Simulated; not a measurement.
Reaction (ligand exchange at a B–C bond): `OCBF` + `CCO` → `CCOBF` + CH₃OH

Gas-phase electronic energies from the program, PBE0-D4/def2-TZVP geometries. CCSD(T)/CBS is the MP2 limit (def2-TZVPP, def2-QZVPP) plus CCSD(T) − MP2 in def2-TZVPP, frozen cores. This one scheme is used for every species. Functionals use def2-TZVPP. B3LYP here is the variant with VWN-RPA as its local correlation; programs differ in this. Each species was taken in one conformer, which may not be the lowest.

```tsv
level	ΔE (kJ/mol)	difference from CCSD(T)/CBS
PBE-D4	-143.4	7.4
r2SCAN-D4	-150.5	0.3
PBE0-D4	-146.1	4.7
B3LYP-D4	-153.2	-2.4
ωB97M-V	-149.4	1.4
PBE	-143.0	7.8
PBE0	-145.6	5.2
B3LYP	-152.7	-1.9
HF/def2-TZVPP	-161.8	-11.0
MP2/def2-TZVPP	-155.8	-5.0
SCS-MP2/def2-TZVPP	-156.9	-6.1
CCSD/def2-TZVPP	-153.7	-2.9
CCSD(T)/def2-TZVPP	-153.5	-2.7
HF/def2-QZVPP	-162.3	-11.5
MP2/CBS(def2)	-153.1	-2.3
CCSD/CBS(def2)	-151.1	-0.3
CCSD(T)/CBS	-150.8	0
```

Largest T1 diagnostic among the species: 0.012.

In def2-TZVPP, CCSD(T) changes the Hartree–Fock value by +8.3 kJ/mol (the triples alone add +0.2 kJ/mol) and MP2 changes it by +6.0 kJ/mol.

CCSD(T)/CBS has its own doubt, a few kJ/mol and more with outer-core shells, so smaller differences from it don't rank the levels.

Wall times of runs on species here (6 to 11 atoms): PBE-D4/def2-TZVPP single point (4 runs), 1.4 to 2.1 s each; PBE0-D4/def2-TZVP vibrational analysis (3 runs), 29 s to 2 min each. They ran on 2 to 4 threads of AMD EPYC 7R13 (where recorded). Some hosts were shared, and the program was a development build.
